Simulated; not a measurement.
Candidate structures and what became of them. Li2O. Multiplicity 1 throughout.

The numbers are results of PBE-D3(BJ)/def2-TZVP, restricted as run, not measurements.

```tsv
	start	first stationary point	final structure	point group	ΔE (kcal/mol)
A	planar ring, atoms in the order Li-Li-O	minimum	a linear chain Li–O–Li [Li][O][Li]	D∞h	0.0
B	planar ring, atoms in the order Li-Li-O	minimum	a linear chain Li–O–Li [Li][O][Li]	D∞h	0.0
C	zigzag chain, atoms in the order Li-O-Li	minimum	network as at the start; a linear chain Li–O–Li [Li][O][Li]	D∞h	0.0
D	linear chain, atoms in the order O-Li-Li	minimum	a linear chain Li–O–Li [Li][O][Li]	D∞h	0.0
E	linear chain, atoms in the order Li-O-Li	minimum	network as at the start; a linear chain Li–O–Li [Li][O][Li]	D∞h	0.0
```

ΔE is the electronic energy of the final structure above the lowest one found. Bonds are judged by distance (1.2 times the sum of covalent radii, 1.32 for bridging hydrogen, 1.5 where pieces are held stiffly; atoms across a flat four-ring of two O, N, S or halogen bridges, and doubly bridged s-block atoms, are not joined). These are local relaxations, not a global search.
The multiplicity was held at 1; other spin states were not compared, and one may lie lower.
